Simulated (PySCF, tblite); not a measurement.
Isomers of C5H13Si2 (doublet state), one GFN2-xTB conformer each. Single-point energies are computed at B3LYP/pcH-1 (PySCF, gas phase, no added dispersion term), electronic only. GFN2-xTB treats the open shell by occupation alone, and not every SCF solution was tested for stability.

```tsv
SMILES	GFN2-xTB relative energy (kcal/mol)
[CH2][C@H](C)/C([SiH3])=C\[SiH3]	18.5
CCC/C([SiH2])=C\[SiH3]	0.2
C=CC[C]([SiH3])C[SiH3]	9.4
CC[CH]/C([SiH3])=C\[SiH3]	0.0
C=CC[C@H]([SiH2])C[SiH3]	11.6
CC[CH]C1[SiH2]C[SiH2]1	15.4
```

Conformers: `[CH2:1][C@H:2]([CH3:3])/[C:4]([SiH3:5])=[CH:6]\[SiH3:7]` (doublet state) with H–C1–C2–C3 -163° and -40°, C1–C2–C4–Si5 -155°; `[CH3:1][CH2:2][CH2:3]/[C:4]([SiH2:5])=[CH:6]\[SiH3:7]` (doublet state) with C1–C2–C3–C4 180°, C2–C3–C4–Si5 -81°; `[CH2:1]=[CH:2][CH2:3][C:4]([SiH3:5])[CH2:6][SiH3:7]` (doublet state) with C1–C2–C3–C4 120°, C2–C3–C4–Si5 74°, C3–C4–C6–Si7 85°; `[CH3:1][CH2:2][CH:3]/[C:4]([SiH3:5])=[CH:6]\[SiH3:7]` (doublet state) with C1–C2–C3–C4 -113°, C2–C3–C4–Si5 -1°; `[CH2:1]=[CH:2][CH2:3][C@H:4]([SiH2:5])[CH2:6][SiH3:7]` (doublet state) with C1–C2–C3–C4 -117°, C2–C3–C4–Si5 -172°, C3–C4–Si5–H -67° and 59°, C3–C4–C6–Si7 177°; `[CH3:1][CH2:2][CH:3][CH:4]1[SiH2:5][CH2:6][SiH2:7]1` (doublet state) with C1–C2–C3–C4 88°, C2–C3–C4–Si5 148°, C3–C4–Si5–C6 133°, C4–Si5–C6–Si7 -11°, Si5–C6–Si7–C4 10°, C3–C4–Si7–C6 -133°.

Task: What does B3LYP/pcH-1 give for the same structures?

Result: 
```tsv
SMILES	B3LYP/pcH-1 E (Eh)	B3LYP/pcH-1 (kcal/mol)	GFN2-xTB (kcal/mol)	point group
CC[CH]C1[SiH2]C[SiH2]1	-777.33065	0.0	15.4	C1
CC[CH]/C([SiH3])=C\[SiH3]	-777.32348	4.5	0.0	C1
CCC/C([SiH2])=C\[SiH3]	-777.31165	11.9	0.2	C1
C=CC[C@H]([SiH2])C[SiH3]	-777.30319	17.2	11.6	C1
C=CC[C]([SiH3])C[SiH3]	-777.30160	18.2	9.4	C1
[CH2][C@H](C)/C([SiH3])=C\[SiH3]	-777.26404	41.8	18.5	C1
```

GFN2-xTB puts CC[CH]/C([SiH3])=C\[SiH3] lowest instead; measured from each level's own lowest isomer, the values differ by up to 23.3 kcal/mol ([CH2][C@H](C)/C([SiH3])=C\[SiH3]: 18.5 against 41.8). As drawn, the lowest has a four-membered ring, which the highest lacks. Neighbours under 5.0 kcal/mol apart (CC[CH]C1[SiH2]C[SiH2]1 and CC[CH]/C([SiH3])=C\[SiH3]; C=CC[C@H]([SiH2])C[SiH3] and C=CC[C]([SiH3])C[SiH3]) can change places with a better method, another conformer or zero-point energy.

Task: What happens when harmonic zero-point energies from GFN2-xTB frequencies are added?

Result: 
```csv
SMILES,ZPE (kcal/mol),electronic (kcal/mol),with ZPE (kcal/mol)
CC[CH]C1[SiH2]C[SiH2]1,97.1,0.0,0.0
CC[CH]/C([SiH3])=C\[SiH3],93.8,4.5,1.2
CCC/C([SiH2])=C\[SiH3],96.6,11.9,11.3
C=CC[C@H]([SiH2])C[SiH3],96.4,17.2,16.5
C=CC[C]([SiH3])C[SiH3],93.7,18.2,14.8
[CH2][C@H](C)/C([SiH3])=C\[SiH3],93.9,41.8,38.6
```

The zero-point energies span 3.4 kcal/mol. The lowest isomer stays, but the order above it changes.

Task: As an exercise, what shares would exp(−E/RT) give at 1000 K from these electronic energies alone (no entropy, no degeneracies)?

Result: RT = 1.987 kcal/mol: CC[CH]C1[SiH2]C[SiH2]1 90.4 %, CC[CH]/C([SiH3])=C\[SiH3] 9.4 %, CCC/C([SiH2])=C\[SiH3] 0.2 %, C=CC[C@H]([SiH2])C[SiH3] under 0.1 %, C=CC[C]([SiH3])C[SiH3] under 0.1 %, [CH2][C@H](C)/C([SiH3])=C\[SiH3] under 0.1 %.

Wall times with 20 atoms in the input: PySCF (6 runs), 1.8 to 4.5 min each. They ran on one thread of various Arm Neoverse and Intel Xeon processors. Each time covers all that its run computed. The hosts were shared with other jobs.
